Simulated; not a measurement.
Reactions of `CBNCO`.

Gas-phase electronic energies from the program, PBE0-D4/def2-TZVP geometries. CCSD(T)/CBS is the MP2 limit (def2-TZVPP, def2-QZVPP) plus CCSD(T) − MP2 in def2-TZVPP, frozen cores. Functionals use def2-TZVPP. B3LYP here is the variant with VWN-RPA as its local correlation; programs differ in this. For Ga, Ge outer-core shells are correlated without core-valence functions, which leaves a few kJ/mol of doubt a bond. Scalar relativity is left out up to krypton. One conformer a species, not always the lowest.

```
                                                     reaction  B3LYP-D4 (kcal/mol)  MP2/CBS(def2) (kcal/mol)  ωB97X-V (kcal/mol)  CCSD(T)/CBS(def2) (kcal/mol)
         `CBNCO` + `[CH3][GaH2]` → `[CH3][GaH][CH2]O` + `CBN`                 -1.8                      -3.4                -0.7                          -2.7
                  `CBNCO` + `O[SiH2]F` → `OCO[SiH2]F` + `CBN`                  2.3                       4.5                 2.5                           3.7
         `CBNCO` + `[NH2][Ge][OH]` → `C[O][Ge][NH2]` + `BNCO`                 21.2                      23.8                21.6                          22.7
`CBNCO` + `[NH2][AlH][SiH2]S` → `CS[SiH2][AlH][NH2]` + `BNCO`                 13.2                      13.4                13.7                          13.8
```

Largest T1 diagnostic: 0.014, for `C[O][Ge][NH2]`.

Wall times of runs on species here (6 to 13 atoms): PBE0-D4/def2-TZVPP single point (11 runs), 1.1 to 5.5 s each; wB97X-V/def2-TZVPP single point (11 runs), 2.7 to 13 s each; PBE0-D4/def2-TZVP relaxation (11 runs), 8 s to 4.6 min each; CCSD(T)/def2-TZVPP single point (11 runs), 16 s to 5.1 min each. They ran on 2 to 4 threads of various Arm Neoverse and Intel Xeon processors (where recorded). Some hosts were shared, and the program was a development build.
